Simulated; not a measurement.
Mulliken charges of `C=N[SiH](N)Cl` from B3LYP/def2-TZVPP (PBE0-D4/def2-TZVP geometry).

```tsv
atom	x (Å)	y (Å)	z (Å)	charge (e)
C1	-1.285	0.840	-1.290	-0.073
N2	-1.081	0.117	-0.283	-0.264
Si3	0.368	-0.714	0.159	0.605
N4	0.965	-0.276	1.687	-0.379
Cl5	1.887	-0.307	-1.182	-0.286
H6	-2.264	1.309	-1.445	0.107
H7	-0.525	1.046	-2.058	0.087
H8	0.044	-2.153	0.114	-0.081
H9	0.416	-0.442	2.515	0.140
H10	1.559	0.530	1.785	0.143
```

Task: By hand: the dipole of these point charges (1 e Å = 4.8032 D).

Result: Σ q r = (-0.314, 0.088, 0.228) e Å, of length 0.398 e Å = 1.91 D.

Task: How does the dipole of the full density compare? (Estimate.)

Result: the program gave: (-0.165, 0.269, 0.143) e Å, 1.66 D; the point charges give 1.15 times that, at 38° from its direction.

Point charges leave out the atoms' own dipoles, such as those of lone pairs, and Mulliken's split depends on the basis, so the two needn't agree.

B3LYP here is the variant with VWN-RPA as its local correlation; programs differ in this.

Wall-clock times of runs on this molecule (10 atoms): PBE0-D4/def2-TZVPP single point, 2.9 s; PBE0-D4/def2-TZVP relaxation, 68 s; PBE0-D4/def2-TZVP vibrational analysis, 2.2 min. They ran on 4 threads of Arm Neoverse V2. The hosts were shared, so the times are rough. The program was a development build.
